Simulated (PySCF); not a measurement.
This PySCF input asks for the NMR shieldings of `C(#C)[Si@H](Cl)C[SiH2]Br`, C$_{3}$H$_{6}$BrClSi$_{2}$; the geometry comes from GFN2-xTB.

```python
import basis_set_exchange as bse
import numpy as np
from pyscf import gto, dft
from pyscf.prop import nmr

atoms = """
C     3.411320   -0.665709    1.153474
C     2.432089   -0.280293    0.572149
Si    0.917848    0.328697   -0.295543
Cl    0.880892    2.355507   -0.207451
C    -0.612719   -0.357022    0.604638
Si   -2.265195    0.321808   -0.019824
Br   -3.875378   -0.776990    1.053997
H     4.269634   -1.004498    1.659420
H     0.943407   -0.077780   -1.700091
H    -0.610610   -1.444854    0.515789
H    -0.526187   -0.145172    1.672953
H    -2.490034    0.026569   -1.428717
H    -2.479454    1.720225    0.315270
"""
names = dict.fromkeys(["C", "Si", "Cl", "Br", "H"], "pcSseg-1")
basis = {el: gto.basis.parse(bse.get_basis(n, elements=[el], fmt="nwchem")) for el, n in names.items()}
mol = gto.M(atom=atoms, basis=basis, charge=0, verbose=0)
mf = dft.RKS(mol, xc="PBE0")
mf.grids.level = 2
mf.grids.alignment = dft.numint.BLKSIZE   # the property module wants whole blocks of grid points
mf.conv_tol = 1e-9
mf.kernel()

calc = nmr.RKS(mf)   # GIAO
C = mf.mo_coeff
Co = C[:, mf.mo_occ > 0]
resp = mf.gen_response(singlet=True, hermi=2)
def vind(x):   # induced exchange potential for any number of trial vectors
    d = np.einsum("pi,xij,qj->xpq", C, 2 * x.reshape(-1, C.shape[1], Co.shape[1]), Co, optimize=True)
    return np.einsum("xpq,pi,qj->xij", resp(d - d.transpose(0, 2, 1)), C, Co, optimize=True).ravel()
mo1, _ = nmr.rhf.solve_mo1(calc, with_cphf=vind)
sigma = calc.kernel(mo1)
for i, s in enumerate(sigma):   # ppm
    w = np.linalg.eigvalsh((s + s.T) / 2)
    print("%2d %-2s iso %8.1f  s11 %8.1f  s22 %8.1f  s33 %8.1f" % (i, mol.atom_pure_symbol(i), w.mean(), *w))
```

Q: Give the expected output.

A: 
```
 0 C  iso     81.9  s11      0.9  s22      4.0  s33    240.9
 1 C  iso     98.4  s11     -1.8  s22      5.2  s33    291.6
 2 Si iso    374.4  s11    331.3  s22    378.5  s33    413.5
 3 Cl iso    943.6  s11    893.0  s22    958.8  s33    979.2
 4 C  iso    174.0  s11    152.8  s22    174.0  s33    195.3
 5 Si iso    362.2  s11    305.0  s22    380.2  s33    401.2
 6 Br iso   2742.7  s11   2590.0  s22   2746.0  s33   2892.0
 7 H  iso     29.5  s11     24.5  s22     24.6  s33     39.4
 8 H  iso     26.4  s11     23.6  s22     23.9  s33     31.7
 9 H  iso     31.0  s11     25.2  s22     31.2  s33     36.8
10 H  iso     30.5  s11     25.7  s22     31.1  s33     34.7
11 H  iso     26.4  s11     21.0  s22     26.4  s33     31.8
12 H  iso     26.3  s11     20.4  s22     26.9  s33     31.5
```

These numbers come from an equivalent density-fitted implementation of the same equations, which agrees with the script to about 0.01 ppm for H and up to a few tenths of a ppm for heavy atoms, so last digits may differ.

Relativistic effects, spin–orbit coupling among them, are left out; they matter for Br and for the light atoms bonded to it.

Size and cost of the density-fitted run: 194 basis functions, 58 s wall time on 1 thread of an Arm Neoverse N1, shared host; peak memory 0.82 GiB.
